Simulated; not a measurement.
Results of a calculation; reference values are marked as such.
Mg XI, configuration 1s1 2s1 (not the ground configuration). Code: a radial shooting solver on a logarithmic mesh with Libxc functionals. Model: Dirac Kohn-Sham, BLYP, spin-unpolarised, spherical densities, finite nucleus; Fermi nuclear charge, rms radius 3.057 fm.

Unscreened Slater integrals over Kohn-Sham orbitals (hartree). Large and small components are both included.

integral,value
"F0(2s1/2,2s1/2)",1.7175
"F0(2s1/2,1s1/2)",2.4007
"G0(2s1/2,1s1/2)",0.24096
"F0(1s1/2,1s1/2)",7.4547

Cost: the run behind this took 0.02 s on one thread (processor not recorded).
